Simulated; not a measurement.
Series: 14-atom H-ended SiGe nanodots. All species are isolated molecules in the gas phase. Each species was relaxed from one start; no search for lower structures was made at this level. All members: neutral, multiplicity 1. Level: PBE-D3(BJ)/def2-SVP.  The sites of the replaced atoms aren't shown; other arrangements give other values.

```csv
species,k (number of Ge atoms),HOMO–LUMO gap (eV)
Si14H20 nanodot,0,withheld
"Si12Ge2H20 nanodot, form with Ge on one chosen set of sites",2,4.42
"Si10Ge4H20 nanodot, form with Ge on one chosen set of sites",4,4.45
"Si8Ge6H20 nanodot, form with Ge on one chosen set of sites",6,4.48
"Si6Ge8H20 nanodot, form with Ge on one chosen set of sites",8,4.51
"Si2Ge12H20 nanodot, form with Ge on one chosen set of sites",12,4.57
```

Problem. Fit HOMO–LUMO gap = a + b·x to the 5 complete rows by least squares, with x = k, the number of Ge atoms. Give a, b and the rms residual, and predict the withheld value.

Solution. Means of the 5 rows: x̄ = 6.4, ȳ = 4.486 eV. Σ(x − x̄)² = 59.2 and Σ(x − x̄)(y − ȳ) = 0.888, so b = 0.015 and a = ȳ − b·x̄ = 4.390 eV. The rms residual is 0.000 eV. At x = 0 the line gives 4.39 eV, outside the range of the fitted rows. The run for Si14H20 nanodot gave 4.43 eV, so the line is off by 0.04 eV, more than twice the rms residual.

Codes: unnamed code.
